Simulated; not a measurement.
The input (input.yaml):

```yaml
crystal:
  periodic: [false, false, false]
  atoms:
    - { symbol: B, position_ang: [0.026444, 0.34665, 0.424022] }
    - { symbol: H, position_ang: [0.50181, 0.075094, 1.700524] }
    - { symbol: Cl, position_ang: [0.848198, -0.870243, -0.638773] }
    - { symbol: H, position_ang: [-1.155595, 0.238285, 0.574669] }
    - { symbol: "N", position_ang: [0.50782, 1.802763, 0.312404] }
    - { symbol: H, position_ang: [1.411921, 1.896328, -0.136598] }
    - { symbol: C, position_ang: [-0.431061, 2.853073, -0.039382] }
    - { symbol: H, position_ang: [0.032463, 3.83702, 0.082034] }
    - { symbol: H, position_ang: [-0.792542, 2.757425, -1.072795] }
    - { symbol: H, position_ang: [-1.29591, 2.803427, 0.626917] }
    - { symbol: H, position_ang: [0.660054, 1.007381, 1.484078] }
basis:
  gaussian: { orbitals: "6-31G*" }
hamiltonian:
  xc: pbe0
  dispersion: d4
md:
  timestep: 0.5
  n_steps: 200
  ensemble: nve
  temperature: 100.0
  initial_velocities: maxwell_boltzmann
  seed: 5228
```

Launched with:

```bash
$ dft run input.yaml --threads 1 --pin off --max-ram 2048MiB --backend cpu --events-out ev --progress --plain --runs-dir out
```

Hardware: 1 thread of Arm Neoverse V1, with other jobs on the host.

Question: Roughly how long does this run take, and how much memory?

Answer: 11 min, with a peak of 0.18 GiB, for 201 ionic steps.
